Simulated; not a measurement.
Consider the ligand exchange at a B–Se bond: `C[Se]B(C)F` + `C=N` → `C=NB(C)F` + `C[SeH]`.

Program: an electronic-structure code. Geometries: PBE0-D4/def2-TZVP. ΔE: electronic, gas phase. CBS: MP2 limit from def2 TZ/QZ plus the TZ coupled-cluster correction, frozen cores. This one scheme is used for every species. DFT in def2-TZVPP. For Se outer-core shells are correlated without core-valence functions, which leaves a few kJ/mol of doubt a bond. Scalar relativity is left out up to krypton. One conformer a species, not always the lowest.

(1) Is it downhill or uphill in electronic energy at CCSD(T)/CBS, and by how much? (Estimate.)

(2) What do these levels give: BHLYP-D4, ωB97X-V, CCSD(T)/def2-SVP, HF/def2-QZVPP, SCS-MP2/def2-QZVPP, HF/CBS(def2)? (Estimate.)

Largest T1 diagnostic among the species: 0.013.

Answers

(1) The program gave: Downhill: ΔE = -0.07 eV.

(2) Computed: BHLYP-D4 -0.21, ωB97X-V -0.14, CCSD(T)/def2-SVP -0.23, HF/def2-QZVPP -0.25, SCS-MP2/def2-QZVPP -0.09, HF/CBS(def2) -0.26 eV.

The D4 term adds +0.06 eV with B3LYP and +0.03 eV with PBE0; it sums over pairs of atoms, weighted by their polarisabilities, and B3LYP, whose exchange is more repulsive, gets the larger term. At CCSD(T), def2-SVP lies −0.16 eV from the extrapolated value and def2-TZVPP −0.01 eV.

B3LYP here is the variant with VWN-RPA as its local correlation; programs differ in this.

Wall-clock times of runs on species here (5 to 11 atoms): PBE0-D4/def2-TZVPP single point (4 runs), 0.8 to 6 s each; wB97X-V/def2-TZVPP single point (4 runs), 3 to 15 s each; MP2/def2-QZVPP single point (3 runs), 9.5 to 51 s each; PBE0-D4/def2-TZVP vibrational analysis (4 runs), 11 s to 5.4 min each. They ran on 2 to 4 threads of AMD EPYC 7B13 (where recorded). Some hosts were shared, so the times are rough. The program was a development build.
